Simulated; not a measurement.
Relaxation of C₂H₆ClGeN (11 atoms, charge 0, multiplicity 1), to a largest force component of 0.02 eV/Å in at most 50 steps.

Theory: RKS B3LYP/def2-SVP.

```xyz
11
Properties=species:S:1:pos:R:3:forces:R:3
N -0.080 1.944 1.703 -0.69 1.54 1.46
C 0.399 1.186 0.841 1.76 -3.76 -3.87
Ge -0.683 -0.168 -0.038 0.99 -0.05 0.11
C 0.547 -1.181 -1.243 -3.48 -1.24 0.27
Cl 1.753 -2.022 -0.334 1.17 -0.57 0.60
H -1.129 1.942 1.929 1.37 1.05 0.91
H 0.845 2.373 1.910 -1.97 1.58 1.87
H -1.214 -1.101 1.037 -0.32 -0.46 0.24
H -1.791 0.518 -0.783 -0.81 0.21 -0.64
H -0.144 -1.945 -1.743 1.03 0.81 0.24
H 0.923 -0.507 -1.959 0.95 0.88 -1.18
```

Question: Where does it end, and by what steps?

Answer: It converged. After 18 steps the energy has fallen by 1.541 eV; H6 moved furthest, 1.19 Å.

```
step  energy less start (eV)  largest force component (eV/Å)  accepted
   0                  0.0000                           3.870       yes
   1                 -0.8829                           1.569       yes
   2                 -1.3245                           1.273       yes
   3                 -1.3661                           0.680       yes
   4                 -1.4226                           0.685       yes
   5                 -1.4589                           0.254       yes
   6                 -1.4852                           0.241       yes
   7                 -1.5042                           0.085       yes
   8                 -1.5169                           0.219       yes
   9                 -1.5232                           0.615       yes
  10                 -1.5308                           0.497       yes
  11                 -1.5363                           0.142       yes
  12                 -1.5361                           0.107        no
  13                 -1.5390                           0.063       yes
  14                 -1.5403                           0.042       yes
  15                 -1.5406                           0.051       yes
  16                 -1.5400                           0.069        no
  17                 -1.5411                           0.022       yes
  18                 -1.5411                           0.016       yes
```

```xyz
11
Properties=species:S:1:pos:R:3
N 0.129 1.770 1.667
C 0.145 1.584 0.378
Ge -0.844 -0.015 -0.215
C 0.461 -1.175 -1.150
Cl 1.707 -1.782 0.017
H -0.334 1.180 2.379
H 0.629 2.565 2.077
H -1.505 -0.849 0.930
H -1.928 0.418 -1.229
H -0.021 -2.050 -1.606
H 0.987 -0.608 -1.930
```

Whether the end is a true minimum wasn't checked by a vibrational analysis.

The run took 38 s on 2 threads of AMD EPYC 9R45 96-Core Processor (Zen 5) (shared host), peak memory 0.34 GiB.
